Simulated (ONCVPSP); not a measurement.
# Transferability test, ONCV potential for Pd (Z = 46)

ONCVPSP 4.0.1 input, shortened (lines: element, Z, core and valence counts, functional; n l f; lmax; l rc ep ncon nbas qcut; lloc lpopt rc5 dvloc0; l nproj debl; icmod fcfact rcfact), PBE, scalar-relativistic:

```
  Pd 46.00    6    3        4      upf
    1    0    2.00
    2    0    2.00
    2    1    6.00
    3    0    2.00
    3    1    6.00
    3    2   10.00
    4    0    2.00
    4    1    6.00
    4    2    7.00
    2
    0    1.35    0.00    5    9    6.70
    1    1.65    0.00    3    7    9.50
    2    1.80    0.00    4    9    6.80
    4    3    1.00    0.00
    0    3    2.90
    1    3    1.05
    2    2    4.00
    3    2.25    1.75
```

In the s channel the program set the typed energies aside and used -4.633, 0.250, 3.150 Ha. In the p channel the program set the typed energies aside and used -3.360, 0.250, 1.300 Ha.

Energies are relative to the spin-unpolarised reference configuration 4s2 4p6 4d7; without spin polarisation the order of configurations can differ from experiment. Not all tests gave a result: 1 of 4 tests not solved or not reliable.

```
valence configuration  charge  ΔE all-electron (eV)  error AE − PS (meV)
          4s2 4p6 4d9      +1               -55.178                  +38
          4s2 4p6 4d8      +2               -34.360                  +18
         4s1 4p6 4d10      +1                27.274                 -235
```

The ONCVPSP run behind this took 7.1 s of wall time on one thread (processor not recorded).
